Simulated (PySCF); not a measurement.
The vertical singlet excitations below were computed for one of the candidates. Level of theory: PySCF, TDDFT PBE0/def2-SVPD, vertical, gas phase, core orbitals frozen in the response. Geometries: GFN2-xTB, one conformer each.

```json
{"state": "S1", "E (eV)": "5.56", "λ (nm)": "223.0", "f": "0.0019"}
{"state": "S2", "E (eV)": "5.79", "λ (nm)": "214.0", "f": "0.099"}
{"state": "S3", "E (eV)": "5.88", "λ (nm)": "210.8", "f": "0.111"}
{"state": "S4", "E (eV)": "6.15", "λ (nm)": "201.6", "f": "0.0044"}
{"state": "S5", "E (eV)": "6.36", "λ (nm)": "194.8", "f": "0.0017"}
{"state": "S6", "E (eV)": "6.91", "λ (nm)": "179.6", "f": "0.0021"}
```

Triplets computed (Tamm–Dancoff): 3.98, 4.44 eV.

Task: Which candidate is it? All have the formula C6H9NS.
A. `[H]/N=C\[C@H]1CCC(=S)C1`
B. `CCCC1=CC=NS1`
C. `CC#CCN(C)C=S`

Result: B. Its S1, at 5.56 eV, is the highest among the candidates; the nearest of the others has S1 at 3.51 eV. S1 is HOMO-2→LUMO (96%). Löwdin shares by element: HOMO carbon 36% or more, nitrogen 24%, sulfur 20% (atoms not listed hold the other 20%); LUMO carbon 34% or more, sulfur 23%, nitrogen 19% (atoms not listed hold the other 23%). At the same level the other candidates give, for their lowest levels:
- `[H]/N=C\[C@H]1CCC(=S)C1`: 2.45 eV (f 0.000); 4.42 eV (f 0.005); 5.16 eV (f 0.002); 5.33 eV (f 0.006); 5.50 eV (f 0.247); T1 1.99 eV; HOMO -6.46, LUMO -2.26 eV
- `CC#CCN(C)C=S`: 3.51 eV (f 0.000); 5.14 eV (f 0.245); 5.57 eV (f 0.043); 5.82 eV (f 0.001); 5.96 eV (f 0.029); T1 3.15 eV; HOMO -6.06, LUMO -0.86 eV

Shape of the structure used: `[CH3:1][CH2:2][CH2:3][c:4]1[cH:5][cH:6][n:7][s:8]1`: C1–C2–C3–C4 -65°, C2–C3–C4–C5 -76°.

Cost: 3 timed runs behind this (TDDFT PBE0/def2-SVPD; inputs of 17 atoms) took 39 to 97 s of wall time each, on one thread of Arm Neoverse V1 or Arm Neoverse V2 (where recorded). Some hosts were shared with other jobs.
